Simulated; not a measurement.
Removal energies from the seaborgium ion Sg7+, [Hg] 5f14 6p5, by Delta-SCF beside the eigenvalue of the level emptied. All-electron calculation, non-relativistic Kohn-Sham, PBE, spin-polarised, spherical densities, point nucleus. Program: a radial shooting solver on a logarithmic mesh with Libxc functionals. Open shells are filled with parallel spins first.

| removed from | final configuration | Delta-SCF (eV) | -eigenvalue (eV) |
|---|---|---|---|
| 6p | [Hg] 5f14 6p4 | 123.59 | 115.92 |
| 5f | [Hg] 5f13 6p5 | 141.59 | 130.17 |
| 6s | [Xe] 4f14 5d10 5f14 6s1 6p5 | 146.30 | 138.12 |
| 5d | [Xe] 4f14 5d9 5f14 6s2 6p5 | 298.07 | 285.37 |

Timing: 5 timed runs behind this took 0.27 s of wall time each, on one thread (processor not recorded).
